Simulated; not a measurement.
Values are calculated unless marked as measured or tabulated.
All-electron atom: the lawrencium ion Lr+ in [Rn] 5f11 6d3 7s1 7p1 (not the ground configuration).

Code: a radial shooting solver on a logarithmic mesh with Libxc functionals. Model: Dirac Kohn-Sham, BLYP, spin-unpolarised, spherical densities, finite nucleus; open shells fill j = l - 1/2 first; Fermi nuclear charge, rms radius 5.95 fm (estimated from 0.836 A^(1/3) + 0.57 fm).

Energy parts (eV):
part                       energy
total                 -1026576.99
kinetic                1351191.19
electron-nucleus      -2735200.94
Hartree                 373609.31
exchange-correlation    -16176.54

Orbitals (lengths in bohr, moments of r in powers of bohr):
1s1/2: occ. 2; eigenvalue (eV) -153289.1; <1/r> 152.6; <r^4> 1.047e-07
2s1/2: occ. 2; eigenvalue (eV) -29968.52; <1/r> 39.72; <r^4> 0.00001331
2p1/2: occ. 2; eigenvalue (eV) -29071.93; <1/r> 39.88; <r^4> 7.270e-06
2p3/2: occ. 4; eigenvalue (eV) -22240.70; <1/r> 26.01; <r^4> 0.00001720
3s1/2: occ. 2; eigenvalue (eV) -7847.223; <1/r> 14.21; <r^4> 0.0004737
3p1/2: occ. 2; eigenvalue (eV) -7423.034; <1/r> 14.16; <r^4> 0.0003908
3p3/2: occ. 4; eigenvalue (eV) -5803.440; <1/r> 10.47; <r^4> 0.0007287
3d3/2: occ. 4; eigenvalue (eV) -5136.850; <1/r> 10.38; <r^4> 0.0004474
3d5/2: occ. 6; eigenvalue (eV) -4833.319; <1/r> 9.735; <r^4> 0.0005293
4s1/2: occ. 2; eigenvalue (eV) -2144.901; <1/r> 6.092; <r^4> 0.009119
4p1/2: occ. 2; eigenvalue (eV) -1944.383; <1/r> 5.994; <r^4> 0.008984
4p3/2: occ. 4; eigenvalue (eV) -1498.811; <1/r> 4.732; <r^4> 0.01552
4d3/2: occ. 4; eigenvalue (eV) -1183.351; <1/r> 4.562; <r^4> 0.01527
4d5/2: occ. 6; eigenvalue (eV) -1105.721; <1/r> 4.334; <r^4> 0.01757
4f5/2: occ. 6; eigenvalue (eV) -690.1549; <1/r> 4.104; <r^4> 0.01573
4f7/2: occ. 8; eigenvalue (eV) -668.2052; <1/r> 4.019; <r^4> 0.01680
5s1/2: occ. 2; eigenvalue (eV) -522.8918; <1/r> 2.785; <r^4> 0.1432
5p1/2: occ. 2; eigenvalue (eV) -438.0542; <1/r> 2.677; <r^4> 0.1624
5p3/2: occ. 4; eigenvalue (eV) -318.9731; <1/r> 2.191; <r^4> 0.2826
5d3/2: occ. 4; eigenvalue (eV) -194.6042; <1/r> 1.979; <r^4> 0.4129
5d5/2: occ. 6; eigenvalue (eV) -176.9765; <1/r> 1.887; <r^4> 0.4823
5f5/2: occ. 6; eigenvalue (eV) -36.9169; <1/r> 1.442; <r^4> 1.787
5f7/2: occ. 5; eigenvalue (eV) -33.9270; <1/r> 1.404; <r^4> 2.010
6s1/2: occ. 2; eigenvalue (eV) -91.0021; <1/r> 1.194; <r^4> 3.029
6p1/2: occ. 2; eigenvalue (eV) -63.7737; <1/r> 1.080; <r^4> 4.489
6p3/2: occ. 4; eigenvalue (eV) -42.6226; <1/r> 0.8703; <r^4> 9.331
6d3/2: occ. 3; eigenvalue (eV) -13.2694; <1/r> 0.6047; <r^4> 47.40
6d5/2: occ. 0; eigenvalue (eV) -11.8043; <1/r> 0.5651; <r^4> 61.83
7s1/2: occ. 1; eigenvalue (eV) -13.8546; <1/r> 0.4362; <r^4> 133.2
7p1/2: occ. 1; eigenvalue (eV) -8.6968; <1/r> 0.3543; <r^4> 306.7
7p3/2: occ. 0; eigenvalue (eV) -6.6544; <1/r> 0.2917; <r^4> 625.3

The highest occupied level is 7p1/2 at -8.697 eV. The configuration is held as typed, so some empty levels lie below it. Summed over all electrons, <r^2> = 78.96 bohr^2, which gives a Langevin (diamagnetic) susceptibility term of -62.5 x 10^-6 cm^3/mol.

Run time: the calculation behind this needed 0.19 s of wall time on one thread (processor not recorded).
